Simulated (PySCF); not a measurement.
SMILES CB(C)c1ccc([O-])cc1, [C8H10BO]-, charge -1

Cartesian coordinates in Å; atom numbers follow the order of the lines, from 1:
```xyz
20

C    -2.6953    1.1990   -0.3492
B    -1.6989   -0.0442   -0.1643
C    -2.3149   -1.4422    0.3239
C    -0.2142    0.0985   -0.4437
C     0.7102   -0.9808   -0.2928
C     2.0557   -0.8683   -0.5413
C     2.6683    0.3754   -0.9859
O     3.8860    0.4926   -1.2145
C     1.7186    1.4685   -1.1367
C     0.3778    1.3237   -0.8800
H    -3.7475    0.9647   -0.1165
H    -2.3940    2.0469    0.2915
H    -2.6612    1.5844   -1.3839
H    -1.8396   -1.7793    1.2623
H    -3.4040   -1.4134    0.4948
H    -2.1149   -2.2416   -0.4118
H     0.3231   -1.9522    0.0397
H     2.7315   -1.7210   -0.4133
H     2.1337    2.4260   -1.4699
H    -0.2747    2.1952   -1.0171
```

Total charge -1.

Theory: quadratic response CAM-B3LYP/aug-cc-pVDZ first hyperpolarisability, Taylor convention, gas phase in PySCF. Geometry: PBE0-D3(BJ)/def2-SVP.

For a gas-phase anion, states above the detachment energy (about 2.3 eV, taken as minus the energy of the highest occupied orbital) lie in the continuum and depend on the basis.

(1) Give β for the processes computed.

(2) Which lowest excitations and polarisabilities go with it?

## Answers

(1) In au, Taylor convention; the vector part is βᵢ = ⅓ Σⱼ (βᵢⱼⱼ + βⱼᵢⱼ + βⱼⱼᵢ):
| process | λ (nm) | β vector norm | β HRS | depolarisation ratio |
| --- | --- | --- | --- | --- |
| static β(0;0,0) | ∞ | 1666.1 | 746.6 | 3.98 |
| second harmonic β(−2ω;ω,ω) | 1907 | 1909.8 | 854.0 | 4.01 |
| Pockels β(−ω;ω,0) | 1907 | 1741.0 | – | – |
| second harmonic β(−2ω;ω,ω) | 1064 | 2748.4 | 1220.8 | 4.12 |
| Pockels β(−ω;ω,0) | 1064 | 1929.2 | – | – |

(2) S1 3.32 eV (f = 0.001); S2 3.67 eV (f = 0.000); S3 3.77 eV (f = 0.002); isotropic α 140.9 au static, 142.0 au at 1907 nm, 144.6 au at 1064 nm, 145.6 au at 953.5 nm, 159.9 au at 532 nm.

Time and hardware: the PySCF run behind this (20 atoms in its input) needed 1.9 min (wall time) on one thread of Intel Xeon Platinum 8488C, with a peak memory of 1.5 GiB. The host was shared with other jobs.
